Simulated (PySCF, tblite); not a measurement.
Isomers of C7H12NP, one GFN2-xTB conformer each. Single-point energies are computed at PBE0/pcSseg-1 (PySCF, gas phase, no added dispersion term), electronic only.

Question: Rank them by PBE0/pcSseg-1 energy, lowest first (kJ/mol).
A. `[CH3:1][CH2:2][P:3]([CH2:4][C:5]#[N:6])[CH:7]1[CH2:8][CH2:9]1` with C1–C2–P3–C4 -173°, C2–P3–C4–C5 -67°, C2–P3–C7–C8 104°
B. `[N:1]#[C:2][CH2:3][CH2:4][P:5]1[CH2:6][CH2:7][CH2:8][CH2:9]1` with C2–C3–C4–P5 180°, C3–C4–P5–C6 -173°, C4–P5–C6–C7 84°, P5–C6–C7–C8 39°, C6–C7–C8–C9 -49°, C7–C8–C9–P5 37°
C. `[CH2:1]=[CH:2][C:3]1=[CH:4][P@:5]1(=[NH:6])[CH:7]([CH3:8])[CH3:9]` with C1–C2–C3–C4 -172°, C4–P5–C7–C8 96°
D. `[CH3:1][c:2]1[cH:3][cH:4][p:5]([N:6]([CH3:7])[CH3:8])[cH:9]1` with C4–P5–N6–C7 -161°
E. `[CH3:1][N:2]=[P:3]1([CH3:4])[CH:5]=[CH:6][CH2:7][CH:8]=[CH:9]1` with N2–P3–C5–C6 -130°, C5–C6–C7–C8 28°, C6–C7–C8–C9 -25°, N2–P3–C9–C8 144°

Answer: B (0.0), A (89.5), D (110.9), E (159.6), C (265.3).

As drawn, the lowest has a C≡N group, which the highest lacks; the highest has a three-membered ring, an N–H bond and a C=C bond outside aromatic rings, which the lowest lacks. GFN2-xTB itself gives, in the same order: 0.0, 92.2, 11.6, 82.2, 251.2. Both levels put the same isomer lowest; measured from each level's own lowest isomer, the values differ by up to 99.3 kJ/mol (Cc1ccp(N(C)C)c1: 11.6 against 110.9).

Q: Which frontier levels, dipoles and rotational constants go with these structures?

A: 
```csv
SMILES,"HOMO (eV, PBE0/pcSseg-1)",LUMO (eV),dipole (D),"A, B, C (MHz)"
N#CCCP1CCCC1,-6.92,0.47,4.21,"3023, 653.9, 649.6"
CCP(CC#N)C1CC1,-7.25,0.38,4.82,"1990, 937.6, 682.9"
Cc1ccp(N(C)C)c1,-5.62,-1.29,0.73,"2927, 925.3, 786.8"
CN=P1(C)C=CCC=C1,-5.63,-0.42,3.72,"2525, 995.5, 949.5"
C=CC1=C[P@]1(=N)C(C)C,-6.17,-1.49,2.91,"2219, 921.8, 834.8"
```

Q: What happens when harmonic zero-point energies from GFN2-xTB frequencies are added?

A: 
```
               SMILES  ZPE (kJ/mol)  electronic (kJ/mol)  with ZPE (kJ/mol)
         N#CCCP1CCCC1         459.7                  0.0                0.0
       CCP(CC#N)C1CC1         451.2                 89.5               81.0
      Cc1ccp(N(C)C)c1         452.6                110.9              103.8
     CN=P1(C)C=CCC=C1         446.4                159.6              146.3
C=CC1=C[P@]1(=N)C(C)C         443.4                265.3              249.0
```

The zero-point energies span 16.3 kJ/mol. The order is unchanged.

Wall-clock times with 21 atoms in the input, where recorded: PBE0/pcSseg-1 NMR shielding in PySCF (5 runs), 35 s to 2.1 min each. They ran on one thread of Arm Neoverse V1 or Intel Xeon 6975P-C (where recorded). Some hosts were shared with other jobs, which can slow a run.
